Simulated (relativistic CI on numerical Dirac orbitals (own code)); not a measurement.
Radial Dirac CI calculation of Ni XVIII.

Command:

```sh
python run_levels.py task.json out
```

Input:

```
atom Ni  Z=28  charge=17  electrons=11
nucleus A=58  rms_radius_fm=3.7757
hamiltonian dirac-coulomb  breit=on  qed=on  c_scale=0.4
orbitals kli  potential=per-configuration
slater_scale 1
correlation none
mixing on
grid step=0.0125 r_max=5.9
scf mixing=0.4 start=green max_iterations=57 tolerance=2e-08 node_fill=0.05
configurations
  [Ne] 3s
  [Ne] 3p
  [Ne] 3d
end
```

Output:

```
SCF 1: [Ne] 3s
 iter      energy (Ha)   residual   last orbital (Ha)
    1     -1430.239230   3.26e+00    -31.69011
    2     -1440.926003   1.85e+00    -27.91831
    3     -1445.955853   8.70e-02    -23.63750
    4     -1445.968529   5.17e-02    -23.61447
    5     -1445.974136   7.77e-04    -23.50799
    6     -1445.974127   7.83e-05    -23.50884
    7     -1445.974125   9.37e-06    -23.50880
    8     -1445.974126   2.41e-07    -23.50878
    9     -1445.974126   2.71e-08    -23.50878
   10     -1445.974126   1.78e-10    -23.50878
SCF 2: [Ne] 3p
 iter      energy (Ha)   residual   last orbital (Ha)
    1     -1427.500154   3.28e+00    -29.24239
    2     -1438.509851   1.86e+00    -25.30794
    3     -1443.637282   8.82e-02    -20.98405
    4     -1443.653200   5.24e-02    -20.96819
    5     -1443.658132   5.51e-04    -20.85681
    6     -1443.658135   1.22e-04    -20.85736
    7     -1443.658135   1.18e-05    -20.85735
    8     -1443.658135   3.25e-07    -20.85734
    9     -1443.658135   1.63e-08    -20.85734
SCF 3: [Ne] 3d
 iter      energy (Ha)   residual   last orbital (Ha)
    1     -1424.549178   3.29e+00    -27.66816
    2     -1435.967311   1.86e+00    -23.40109
    3     -1441.225109   8.88e-02    -18.93221
    4     -1441.247565   5.53e-02    -18.86629
    5     -1441.252425   1.16e-03    -18.74747
    6     -1441.252429   3.82e-04    -18.74899
    7     -1441.252432   1.70e-05    -18.74948
    8     -1441.252432   3.03e-07    -18.74945
    9     -1441.252432   3.68e-08    -18.74945
   10     -1441.252432   4.14e-10    -18.74945
orbital energies (Ha): 1s -345.1042  2s -63.3978  2p1/2 -58.2532  2p3/2 -53.5114  3s -23.5088
configuration averages (Ha): Dirac-Coulomb, Breit, QED
  3s                           -1445.974126    3.769267    0.864553
  3p                           -1443.658135    3.774271    0.853730
  3d                           -1441.252432    3.738610    0.853751
levels: no., configuration, term, J, E (cm-1), weight
   1 3s                     2S   1/2              0.0  1.00
   2 3p                     2P*  1/2         362916.8  1.00
   3 3p                     2P*  3/2         579070.6  1.00
   4 3d                     2D   3/2        1010742.5  1.00
   5 3d                     2D   5/2        1038143.8  1.00
lowest total energy -1441.340306 Ha
end: converged
```

Against the reference input this run has: speed of light × 0.4. The reference run ends at -1371.410572 Ha with Breit and QED terms. The iteration limit was 57 against 150. With a changed speed of light or nuclear radius the levels are not those of the real ion, and the QED model is not rescaled. This setting is bad on purpose; its numbers may not be properties of the ion.
